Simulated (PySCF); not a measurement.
**Which basis set comes closest?**

Molecule: 1-chloro-2-fluorobenzene, C$_{6}$H$_{4}$ClF.

Mapped SMILES: `[F:1][c:2]1[cH:3][cH:4][cH:5][cH:6][c:7]1[Cl:8]`. Each H is labelled by its parent atom.

Geometry PBE0-D3(BJ)/def2-SVP throughout; GIAO in PySCF 2.14.0 with density-fitted response routines, gas phase, one conformer, non-relativistic; equivalent atoms averaged; functional PBE0.

Reference values (measured; G. Saielli, R. Bini, A. Bagno, Computational 19F NMR. 2. Organic compounds, RSC Adv. 2014, ESI (exp. from Berger-Braun-Kalinowski 1994 and Everett 1995)): δ(F1) = -116.0 ppm vs CFCl3. Computed shifts are taken against CFCl3, calculated as an isolated molecule at each level.

How do the basis sets STO-3G, pcSseg-0, 6-31G, 6-31G*, cc-pVDZ, def2-SVP, pcSseg-1, aug-cc-pVDZ, 6-311+G(2d,p), def2-TZVP, cc-pVTZ, IGLO-III perform against the reference? Times are CPU seconds on shared hosts with different chips, so compare them loosely.

Results:


| basis set | functions | F1 | abs. error F | core-s |
| --- | --- | --- | --- | --- |
| STO-3G | 48 | -9.2 | 106.8 | 4.1 |
| pcSseg-0 | 84 | -104.8 | 11.2 | 6.9 |
| 6-31G | 84 | -118.9 | 2.9 | 8.1 |
| 6-31G* | 124 | -104.1 | 11.9 | 12 |
| cc-pVDZ | 136 | -102.7 | 13.3 | 14 |
| def2-SVP | 136 | -91.7 | 24.3 | 13 |
| pcSseg-1 | 163 | -112.4 | 3.6 | 15 |
| aug-cc-pVDZ | 224 | -110.1 | 5.9 | 31 |
| 6-311+G(2d,p) | 248 | -117.2 | 1.2 | 32 |
| def2-TZVP | 278 | -114.1 | 1.9 | 42 |
| cc-pVTZ | 300 | -110.5 | 5.5 | 48 |
| IGLO-III | 329 | -116.3 | 0.3 | 53 |

For 19F the closest is IGLO-III (0.3 ppm) and the furthest STO-3G (106.8 ppm). Where a smaller basis beats a larger one, errors probably cancel. One molecule is a small sample, and vibrational and solvent effects are absent from the calculation.

A small basis that lands close on one nucleus may do so by chance; judge by the trend and by all nuclei.
